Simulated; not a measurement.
Reactions of `NC(F)[SiH](O)F`.

Computed with an electronic-structure code on PBE0-D4/def2-TZVP structures; ΔE is electronic, products minus reactants. CCSD(T)/CBS is the MP2 limit (def2-TZVPP, def2-QZVPP) plus CCSD(T) − MP2 in def2-TZVPP, frozen cores. This one scheme is used for every species, atoms too. No spin–orbit coupling; open shells (•) take unrestricted orbitals. Spin–orbit coupling would lower the free atoms: a little for C, F, O, Si. Each species was taken in one conformer, which may not be the lowest.

**Question.** Order these by ΔE at CCSD(T)/CBS, lowest first. (Estimate.)
A. `N[C@@H](F)[Si@@H](O)F` + H₂O → `O[C@@H](F)[Si@H](O)F` + NH₃
B. `N[C@@H](F)[Si@@H](O)F` → `[CH]F` + `N[SiH](O)F`
C. `N[C@@H](F)[Si@@H](O)F` + `CN[SiH2]O` → `CN([SiH2]O)[SiH](O)F` + `NCF`
D. `N[C@@H](F)[Si@@H](O)F` → `N[SiH](F)OCF`
E. `N[C@@H](F)[Si@@H](O)F` + H₂ → `NC(F)[SiH2]O` + H–F
F. `N[C@@H](F)[Si@@H](O)F` + `OCS` → `NC(F)OCS` + `O[SiH2]F`
G. `N[C@@H](F)[Si@@H](O)F` → C• + 2 F• + 5 H• + N• + O• + Si•
H. `N[C@@H](F)[Si@@H](O)F` → `N[SiH2]C(O)(F)F`

**Answer.** C (-101.6 kJ/mol), D (-72.9 kJ/mol), F (+7.4 kJ/mol), A (+23.5 kJ/mol), E (+139.9 kJ/mol), H (+238.1 kJ/mol), B (+273.3 kJ/mol), G (+4223.9 kJ/mol).

Largest T1 diagnostic: 0.018, for `[CH]F`.

Wall times of runs on species here: PBE0-D4/def2-TZVP relaxation (17 runs), 0.15 to 60 s each. They ran on 2 to 4 threads of various AMD EPYC, Arm Neoverse and Intel Xeon processors (where recorded), plus one NVIDIA H100 GPU for one of the runs. Some shared hosts and GPUs; development build.
